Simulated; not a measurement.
(1) Predict a relaxed structure of GeC3, charge 0, singlet, at PBE-D4/def2-TZVP.

Answers

(1) 
```xyz
4

Ge   -0.7812   -1.4713   -0.1004
C     0.6484    1.2117    0.0812
C     0.2835   -0.0329    0.7040
C    -0.1507    0.2925   -0.6848
```
Point group C2v (tolerance 0.1 Å). This is one stationary point.

The structure comes from a short search, and lower isomers may exist.

The PBE-D4/def2-TZVP relaxation behind this (4 atoms in its input) took 3 s on 4 threads of Arm Neoverse V1. The host was shared, and the program was a development build.
